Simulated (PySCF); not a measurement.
C6H5F. Atoms are numbered in the order given.

```xyz
12

C     -2.7632     0.6888    -0.8233
C     -1.7195     0.3248    -0.1263
C     -0.6475    -0.0393     0.5525
F     -0.7542    -0.3742     1.8619
C      0.6664    -0.1157     0.0121
C      1.7889    -0.1813    -0.4489
C      3.1321    -0.2590    -1.0040
H     -3.3740    -0.0421    -1.3690
H     -3.0732     1.7398    -0.8889
H      3.5483    -1.2748    -0.9012
H      3.1276    -0.0040    -2.0764
H      3.8162     0.4396    -0.4946
```

Geometry optimised at B3LYP-D3(BJ)/def2-SVP. This is a generated structure with no PubChem entry under its InChIKey; it may be hypothetical.

Method: PBE/def2-TZVP (PySCF).

ESP charges are fitted to the potential on shells at 1.4 to 2.0 van der Waals radii. Atomic charges (e):

```
atom  Löwdin  ESP fit    IAO  Mulliken  meta-Löwdin
----  ------  -------  -----  --------  -----------
C1     -0.18    -0.44  -0.31     -0.24        -0.25
C2       ___    -0.01  -0.01     -0.02        -0.02
C3     -0.31     0.30   0.23      0.08         0.22
F4      0.20    -0.16  -0.26     -0.15        -0.25
C5       ___    -0.35  -0.08     -0.02        -0.09
C6       ___     0.26  -0.01      0.02        -0.01
C7     -0.29    -0.64  -0.44     -0.42        -0.35
H8      0.14     0.21   0.18      0.15         0.15
H9      0.14     0.21   0.18      0.15         0.15
H10      ___     0.21   0.18      0.16         0.15
H11      ___     0.21   0.18      0.16         0.15
H12      ___     0.21   0.18      0.16         0.15
```

Problem. Fill in the missing entries. (Estimate from the structure and the level; the computed values follow.)

Solution. 
- C2, Löwdin: -0.05
- C5, Löwdin: -0.04
- C6, Löwdin: -0.07
- H10, Löwdin: 0.15
- H11, Löwdin: 0.15
- H12, Löwdin: 0.15

Problem. Give the Mayer and Wiberg (Löwdin basis) orders of the bonds. (Estimate from the structure and the level; the computed values follow.)

Solution. 
```csv
bond,Mayer,Wiberg
C1–C2,1.95,2.18
C2–C3,1.79,1.84
C3–F4,1.21,1.68
C3–C5,1.22,1.31
C5–C6,2.71,2.64
C6–C7,1.02,1.40
C1–H8,0.93,0.86
C1–H9,0.93,0.86
C7–H10,0.96,0.87
C7–H11,0.96,0.87
C7–H12,0.96,0.87
```
